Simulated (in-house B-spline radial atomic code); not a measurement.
Orbital energies and mean radii along the 94-electron series, configuration 1s2 2s2 2p6 3s2 3p6 3d10 4s2 4p6 4d10 4f14 5s2 5p6 5d10 5f5/2(6) 5f7/2(2) 6s2 6p6. The effective charge is n√(-2ε), a non-relativistic measure. Computed with a B-spline radial code for spherical atoms: Dirac-Hartree-Fock, jj configuration that fills j = l - 1/2 first, finite nuclei.

For ions that NIST doesn't list, the configuration is carried over from the isoelectronic series.

```
  ion    Z  energy of 6s1/2 (Eh)  mean radius of 6s1/2 (bohr)  energy of 5p3/2 (Eh)  mean radius of 5p3/2 (bohr)  energy of 5d5/2 (Eh)  mean radius of 5d5/2 (bohr)  effective charge of 6s1/2
Mt15+  109               -14.608                      0.92582               -26.831                       0.5638               -19.802                      0.61876                     32.431
Ds16+  110               -15.831                      0.90228               -28.511                      0.55442               -21.272                      0.60707                     33.761
Rg17+  111               -17.099                      0.87981               -30.238                      0.54533               -22.786                      0.59583                     35.087
Cn18+  112               -18.411                      0.85834               -32.013                      0.53651               -24.344                        0.585                     36.409
Fl20+  114               -21.175                      0.81811               -35.704                      0.51966               -27.589                      0.56452                     39.046
Mc21+  115               -22.627                      0.79921                -37.62                       0.5116               -29.277                      0.55483                     40.363
Lv22+  116               -24.127                      0.78105               -39.583                      0.50377               -31.006                      0.54547                     41.679
Ts23+  117               -25.675                      0.76356               -41.592                      0.49617               -32.778                      0.53644                     42.995
Og24+  118               -27.272                      0.74672               -43.647                      0.48878               -34.592                      0.52771                     44.312
```

How does the screening of 6s1/2 change?

Z less the effective charge goes from 76.57 at Z = 109 to 73.69 at Z = 118.

Timing: 9 timed runs behind this needed 0.98 to 1.6 s of wall time each (median 1.2 s), on one thread (processor not recorded).
